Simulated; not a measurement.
Q: No89+, 13 electrons, occupied as [Ne] 3s2 3p1. Method: scalar-relativistic Kohn-Sham, SCAN, spin-polarised, spherical densities, finite nucleus; open shells are filled with parallel spins first (spin-orbit coupling, left out, can overturn this in heavy ions); meta-GGA in the generalised Kohn-Sham scheme; Fermi nuclear charge, rms radius 5.9 fm (estimated from 0.836 A^(1/3) + 0.57 fm); computed with a radial shooting solver on a logarithmic mesh with Libxc functionals. Some entries of the table are withheld. Estimate them.

orbital  occ.  eigenvalue (eV)  r(max) (bohr)
1s up       1        -159510.0       0.006629
1s down     1        -159502.6       0.006629
2s up       1              (1)            (2)
2s down     1              (3)            (4)
2p up       3        -32321.54        0.03582
2p down     3        -32313.83        0.03583
3s up       1        -15448.11         0.1119
3s down     1        -15416.20         0.1120
3p up       1        -13736.32         0.1154

A: 
(1) 2s up eigenvalue (eV): -38284.72
(2) 2s up r(max) (bohr): 0.04061
(3) 2s down eigenvalue (eV): -38279.49
(4) 2s down r(max) (bohr): 0.04062

Timing: the calculation behind this took 0.15 s of wall time on one thread (processor not recorded).
